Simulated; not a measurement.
Values are calculated unless marked as measured or tabulated.
Task: Ionisation of the hassium ion Hs+, [Rn] 5f14 6d5 7s2, to [Rn] 5f14 6d5 7s1 as the strength of local exchange is varied. Level of theory: Dirac Kohn-Sham, Slater X-alpha exchange (alpha = 2/3 is LDA exchange), no correlation, spin-unpolarised, spherical densities, finite nucleus; open shells are shared between the two j in proportion to 2j + 1; Fermi nuclear charge, rms radius 5.97 fm (estimated from 0.836 A^(1/3) + 0.57 fm) (a radial shooting solver on a logarithmic mesh with Libxc functionals).

alpha  E(Hs+) (hartree)  exchange (hartree)  IE (eV)  -e of the level emptied (eV)  <r> of it (bohr)
0.667       -42828.8418           -620.1165   18.781                14.764 (7s1/2)             2.628
0.702       -42861.3945           -653.1722   19.131                15.095 (7s1/2)             2.612
0.913       -43058.1855           -853.5380   21.311                17.176 (7s1/2)             2.520
0.982       -43122.7415           -919.4650   22.050                17.885 (7s1/2)             2.491
?           -43095.5971           -891.7323   21.738                17.585 (7s1/2)             2.503

Which alpha was used in the last row?

Result: alpha = 0.953. NIST Atomic Spectra Database: 18.2 +/- 0.5 eV (semi-empirical). The central value is not met in this range of alpha. Spin polarisation and multiplet splitting are left out, so open shells lie too high by an amount that depends on their filling. Sharing an open shell by 2j + 1 raises it above the true ground level by a part of the spin-orbit splitting, which enters the differences from NIST.

Beside tabulated values, note that spin-unpolarised runs miss the spin-polarisation part of the exchange energy of open shells.

Time and hardware: 10 timed runs behind this took 0.21 s of wall time each, on one thread (processor not recorded).
